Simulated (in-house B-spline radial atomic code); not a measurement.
Radial electron density of the tantalum ion Ta⁴⁺, [Xe] 4f14 5d1. Method: scalar-relativistic (X2C) B97-1, spin-polarised, spherical fractional occupations, Fermi nucleus of rms radius 5.3507 fm. Calculated with a radial B-spline atomic code at the basis-set limit.

Caution: exact exchange at fractional occupations of open shells leaves self-interaction of up to several eV.

One-electron X2C: radii and densities carry no picture-change correction, so inner-shell <1/r> comes out high (for 1s by about 2 % at Z = 33, 5 % at 54, 10 % at 75, 30 % at 118) and <r> low.

Columns: r (bohr), 4πr²n(r) (electrons per bohr), bar.

```
0.000419    3.525 #
0.000519    4.763 ##
0.000642      6.4 ##
0.000795    8.575 ###
0.000983    11.41 ####
 0.00122    15.17 #####
 0.00151    19.94 #######
 0.00186    25.82 ########
 0.00231    33.39 ###########
 0.00285    42.24 ##############
 0.00353    52.73 #################
 0.00437    64.35 #####################
  0.0054    76.32 #########################
 0.00669    87.74 #############################
 0.00827     96.8 ################################
  0.0102    101.9 ##################################
  0.0127    102.1 ##################################
  0.0157    97.47 ################################
  0.0194    90.95 ##############################
   0.024    87.43 #############################
  0.0297    92.19 ##############################
  0.0368    106.7 ###################################
  0.0455    124.6 #########################################
  0.0563    133.8 ############################################
  0.0696    126.3 ##########################################
  0.0862    109.2 ####################################
   0.107    102.2 ##################################
   0.132    113.1 #####################################
   0.163    121.7 ########################################
   0.202    104.1 ##################################
    0.25     72.7 ########################
   0.309    61.27 ####################
   0.383    70.69 #######################
   0.473    70.81 #######################
   0.586    51.96 #################
   0.725    31.39 ##########
   0.897    20.15 #######
    1.11    14.33 #####
    1.37    9.045 ###
     1.7    4.257 #
     2.1    1.495 
     2.6     0.39 
    3.22  0.08024 
    3.98  0.01279 
    4.93 0.001206 
     6.1 5.445e-05
```

On this grid the curve has 4 maxima, near 0.0127, 0.0563, 0.163, 0.473 bohr.

The 5d up radial function P(r) = rR(r), positive near the nucleus:

```csv
r (bohr),P
0.00669,0.0008986
0.0102,0.00271
0.0157,0.008111
0.024,0.02255
0.0368,0.05758
0.0563,0.1261
0.0862,0.2172
0.132,0.241
0.202,0.05019
0.309,-0.2898
0.473,-0.3274
0.725,0.1618
1.11,0.7165
1.7,0.8061
2.6,0.4462
3.98,0.1091
6.1,0.007371
```

The run behind this took 0.65 s of wall time on one thread (processor not recorded).
